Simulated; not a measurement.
The numbers below are computed, except where a source is named.
Correlation energies from several functionals, in hartree. Species: Ac3+ [Rn]; Ra [Rn] 7s2; Mn14+ [Ne] 3s1; H 1s1. Code: a radial shooting solver on a logarithmic mesh with Libxc functionals. Model: non-relativistic Kohn-Sham, exchange-only LDA, spin-polarised, spherical densities, point nucleus. Every spin shell is full or empty, so the densities are truly spherical. Functionals are evaluated on that one density, not self-consistently.

functional     Ac3+       Ra     Mn14+           H
PW92        -9.1849  -9.1798   -1.1283   -0.021565
PZ          -9.1961  -9.1910   -1.1278   -0.021704
Wigner      -4.6731  -4.7322  -0.56573           0
Chachiyo    -9.0893  -9.0825   -1.1150   -0.021607
PBE         -5.4232  -5.4232  -0.43964  -0.0056618
LYP         -4.7391  -4.7547  -0.51742           0
PW91        -5.8187  -5.8158  -0.51117  -0.0062563
AM05        -8.6705  -8.6592   -1.0212   -0.018837

Cost: 4 timed runs behind this needed 0.05 to 0.3 s of wall time each, on one thread (processor not recorded).
